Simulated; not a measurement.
Reactions of BrFGaHO (`[OH][Ga]([F])[Br]`).

Gas-phase electronic energies from the program, PBE0-D4/def2-TZVP geometries. CCSD(T)/CBS is the MP2 limit (def2-TZVPP, def2-QZVPP) plus CCSD(T) − MP2 in def2-TZVPP, frozen cores. This one scheme is used for every species. DFT in def2-TZVPP. def2 core potentials past Kr. For Au, Br, Ga, Ge outer-core shells are correlated without core-valence functions, which leaves a few kJ/mol of doubt a bond. Scalar relativity is left out up to krypton. One conformer a species, not always the lowest.

```tsv
reaction	CCSD(T)/CBS(def2) (kcal/mol)
`[OH][Ga]([F])[Br]` + `Clc1ccsc1` → `[F][Ga]([Cl])[Br]` + `Oc1ccsc1`	-9.6
`[OH][Ga]([F])[Br]` + `O=CO[SiH3]` → `[OH][Ga]([Br])[O][SiH3]` + `O=CF`	6.5
`[OH][Ga]([F])[Br]` + `[SH][Al]([Cl])[Cl]` → `[OH][Ga]([SH])[Br]` + `[F][Al]([Cl])[Cl]`	-18.3
`[OH][Ga]([F])[Br]` + `[BH2][GeH2][O]C` → `C[O][Ga]([OH])[Br]` + `[BH2][GeH2][F]`	?
`[OH][Ga]([F])[Br]` + `[OH][Ge][F]` → `[OH][Ga]([OH])[F]` + `[F][Ge][Br]`	?
`[OH][Ga]([F])[Br]` + `C[CH2][AlH][Br]` → `[F][Ga]([Br])[Br]` + `C[CH2][AlH][OH]`	-7.6
`[OH][Ga]([F])[Br]` + `CCB(N)N` → `C[CH2][Ga]([OH])[F]` + `NB(N)Br`	7.7
`[OH][Ga]([F])[Br]` + `O[CH2][Al]([F])[Cl]` → `O[CH2][Ga]([OH])[F]` + `[F][Al]([Cl])[Br]`	?
`[OH][Ga]([F])[Br]` + `C1=CC1` → `[F][GaH][Br]` + `OC1=CC1`	27.8
`[OH][Ga]([F])[Br]` + `C[N](C)[Au]` → `C[N](C)[Ga]([F])[Br]` + `[OH][Au]`	10.5
```

Task: Fill in the missing values. (An estimate is asked.)

Result: Computed: `[OH][Ga]([F])[Br]` + `[BH2][GeH2][O]C` → `C[O][Ga]([OH])[Br]` + `[BH2][GeH2][F]`: -2.2 kcal/mol; `[OH][Ga]([F])[Br]` + `[OH][Ge][F]` → `[OH][Ga]([OH])[F]` + `[F][Ge][Br]`: +8.7 kcal/mol; `[OH][Ga]([F])[Br]` + `O[CH2][Al]([F])[Cl]` → `O[CH2][Ga]([OH])[F]` + `[F][Al]([Cl])[Br]`: -8.8 kcal/mol.

Largest T1 diagnostic: 0.030, for `[OH][Au]`, so its coupled-cluster energy is less sure.

Wall times of runs on species here (3 to 14 atoms): PBE0-D4/def2-TZVPP single point (31 runs), 0.3 to 11 s each on 2 to 4 threads, plus one NVIDIA H100 GPU for one of the runs; PBE0-D4/def2-TZVP vibrational analysis (29 runs), 5.5 s to 9.2 min each on 2 to 4 threads, plus one NVIDIA H100 GPU for 3 of the runs. They ran on various AMD EPYC, Arm Neoverse and Intel Xeon processors (where recorded). Some hosts and some GPUs were shared, and the program was a development build.
